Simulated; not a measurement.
Values are calculated unless marked as measured or tabulated.
Q: U, configuration [Rn] 5f3 6d1 7s2 (the NIST ground configuration). Code: a radial shooting solver on a logarithmic mesh with Libxc functionals. Model: scalar-relativistic Kohn-Sham, LDA (Slater exchange, VWN5 correlation), spin-unpolarised, spherical densities, finite nucleus; Fermi nuclear charge, rms radius 5.8571 fm. Some entries of the table are withheld. Estimate them.

| orbital | occ. | eigenvalue (hartree) | <r> (bohr) | r(max) (bohr) |
|---|---|---|---|---|
| 1s | 2 | -4256.826 | 0.01367 | 0.008138 |
| 2s | 2 | (1) | 0.05736 | 0.04835 |
| 2p | 6 | -662.2060 | 0.05341 | 0.04128 |
| 3s | 2 | -201.0042 | 0.1480 | 0.1368 |
| 3p | 6 | -163.8169 | 0.1522 | 0.1395 |
| 3d | 10 | -131.3690 | 0.1384 | 0.1140 |
| 4s | 2 | -51.18609 | 0.3205 | 0.3046 |
| 4p | 6 | -39.02768 | 0.3452 | 0.3255 |
| 4d | 10 | -26.74346 | 0.3582 | 0.3286 |
| 4f | 14 | -13.71306 | 0.3546 | 0.2852 |
| 5s | 2 | -11.38777 | 0.6670 | 0.6329 |
| 5p | 6 | -7.61482 | 0.7511 | 0.7034 |
| 5d | 10 | -3.63950 | 0.8834 | 0.7966 |
| 6s | 2 | -1.76392 | 1.470 | 1.347 |
| 6p | 6 | -0.85945 | 1.820 | 1.611 |
| 7s | 2 | -0.16130 | 4.034 | 3.454 |
| 5f | 3 | (2) | 1.498 | 1.063 |
| 6d | 1 | -0.09101 | 3.266 | 2.420 |

A: 
(1) 2s eigenvalue (hartree): -796.0859
(2) 5f eigenvalue (hartree): -0.12886

The run behind this needed 2.4 s of wall time on one thread (processor not recorded).
